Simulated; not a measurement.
Abridged output of a molecular run:

```
Functional definition: HF
1355 factors; integrals over basis functions are off by at most 1.1e-3 eV
mean field evaluation 1: about -15739.8811 eV, gradient 3.6e1 eV
mean field evaluation 2: about -15739.8851 eV, gradient 3.6e1 eV
mean field evaluation 4: about -15744.4311 eV, gradient 2.6e0 eV
mean field evaluation 8: about -15744.4824 eV, gradient 1.8e-1 eV
mean field -15744.48295042 eV, -578.5990764342 hartree, gradient 3.5e-6 eV, S^2 0.760163; 0 other end points of the search recorded, 0 dependent functions left out
9 core orbitals not correlated: weight in the atoms' cores, before any rotation towards them, 1.000 or more for the frozen orbitals, at most 0.000 for the correlated occupied ones
reference -15744.48295042 eV, -578.5990764342 hartree; 16, 15 occupied and 197, 198 virtual orbitals, 1355 factors
second order -26.71400163 eV of doubles, -0.00000000 eV of singles
cycle   1  -26.73135850 eV  change   -1.7e-2 eV  update   9.9e-2
cycle   2  -27.25821687 eV  change   -5.3e-1 eV  update   2.8e-2
cycle   3  -27.38514170 eV  change   -1.3e-1 eV  update   1.5e-2
cycle   4  -27.37626839 eV  change    8.9e-3 eV  update   3.7e-3
cycle   5  -27.37423622 eV  change    2.0e-3 eV  update   1.9e-3
cycle   6  -27.37533554 eV  change   -1.1e-3 eV  update   6.9e-4
cycle   7  -27.37536867 eV  change   -3.3e-5 eV  update   3.8e-4
cycle   8  -27.37535067 eV  change    1.8e-5 eV  update   1.4e-4
cycle   9  -27.37539825 eV  change   -4.8e-5 eV  update   7.6e-5
cycle  10  -27.37535233 eV  change    4.6e-5 eV  update   3.5e-5
cycle  11  -27.37536419 eV  change   -1.2e-5 eV  update   1.8e-5
perturbative correction -0.89711974 eV, -0.0329685425 hartree
Total energy: -15772.75543436 eV, -579.6380710551 hartree
Checks for a lower state left out: cluster_reference
```

Its atoms:

```xyz
9

C     0.6222    1.3606    0.2712
Si    0.0710   -0.3507   -0.0255
O     0.1966   -0.6849   -1.6089
O    -1.4756   -0.6705    0.3985
F     1.0087   -1.3028    0.8493
H     1.3192    1.6213    1.0604
H     0.2651    2.1935   -0.3251
H    -0.3257   -1.4127   -1.9502
H    -1.6815   -0.7539    1.3303
```

Problem. Which basis set was used?
A. def2-SVP
B. def2-SVPD
C. def2-TZVPP
D. cc-pV(Q+d)Z

Solution. C. It gives 222 functions.

Problem. Write the keys of the input that set method, charge and spin (a neutral closed shell needs none for the last two).

Solution. 
```yaml
magnetization: {spin_polarized: true, initial_magnetization: 1}
correlation: {method: ccsd_t}
scf: {omitted_lower_state_checks: [cluster_reference]}
```

Wall times of runs on this molecule (9 atoms): CCSD(T)/def2-SVP single point, 11 s; CCSD(T)/def2-TZVPP single point, 14 min. They ran on 4 threads of Arm Neoverse V2. The hosts were shared with other jobs. The program was a development build.
